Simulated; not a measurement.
All-electron atom: Ho III in [Xe] 4f10 5f1 (not the ground configuration).

All-electron calculation, scalar-relativistic Kohn-Sham, exchange-only r2SCAN, spin-polarised, spherical densities, finite nucleus; open shells are filled with parallel spins first (spin-orbit coupling, left out, can overturn this in heavy ions); meta-GGA in the generalised Kohn-Sham scheme; Fermi nuclear charge, rms radius 5.2022 fm. Program: a radial shooting solver on a logarithmic mesh with Libxc functionals.

Energy parts (hartree):
part                   energy
total             -12611.4531
kinetic            13641.4220
electron-nucleus  -30849.0618
Hartree             4862.2583
exchange            -266.0716

Orbitals (lengths in bohr, moments of r in powers of bohr; r(max) is where P^2 peaks; r(90%) holds 90 % of the orbital's charge):
orbital,occ.,eigenvalue (hartree),r(max),<r^2>,r(90%)
1s up,1,-2043.105,0.01311,0.0005884,0.0376
1s down,1,-2043.105,0.01311,0.0005884,0.0376
2s up,1,-343.4220,0.07458,0.009168,0.136
2s down,1,-343.4219,0.07458,0.009167,0.136
2p up,3,-304.2300,0.06061,0.007444,0.127
2p down,3,-304.2295,0.06061,0.007444,0.127
3s up,1,-77.84382,0.2110,0.06025,0.337
3s down,1,-77.75814,0.2110,0.06017,0.336
3p up,3,-65.80100,0.2076,0.06066,0.342
3p down,3,-65.71518,0.2075,0.06055,0.342
3d up,5,-50.49968,0.1699,0.05080,0.323
3d down,5,-50.43362,0.1698,0.05068,0.323
4s up,1,-16.43328,0.4839,0.3034,0.744
4s down,1,-16.24084,0.4838,0.3035,0.744
4p up,3,-12.44102,0.5054,0.3430,0.798
4p down,3,-12.24954,0.5052,0.3432,0.798
4d up,5,-7.01937,0.5228,0.4099,0.892
4d down,5,-6.82839,0.5226,0.4114,0.894
5s up,1,-2.80621,1.124,1.756,1.80
5s down,1,-2.71920,1.135,1.809,1.83
5p up,3,-1.83260,1.269,2.364,2.11
5p down,3,-1.77213,1.285,2.437,2.14
4f up,7,-1.11151,0.5201,0.7776,1.32
4f down,3,-0.93873,0.5220,0.8466,1.39
5d up,0,-0.68989,1.699,5.411,3.32
6s up,0,-0.64972,2.925,11.67,4.63
5d down,0,-0.64812,1.721,5.266,3.26
6s down,0,-0.58548,2.896,11.32,4.56
5f up,1,-0.21048,5.274,40.01,8.74

The highest occupied level is 5f up at -5.727 eV. The configuration is held as typed, so some empty levels lie below it. The electron density at the nucleus is 8.47e+05 e/bohr^3 (large components only). Summed over all electrons, <r^2> = 73.79 bohr^2, which gives a Langevin (diamagnetic) susceptibility term of -58.4 x 10^-6 cm^3/mol.

Time and hardware: the run behind this took 0.71 s of wall time on one thread (processor not recorded).
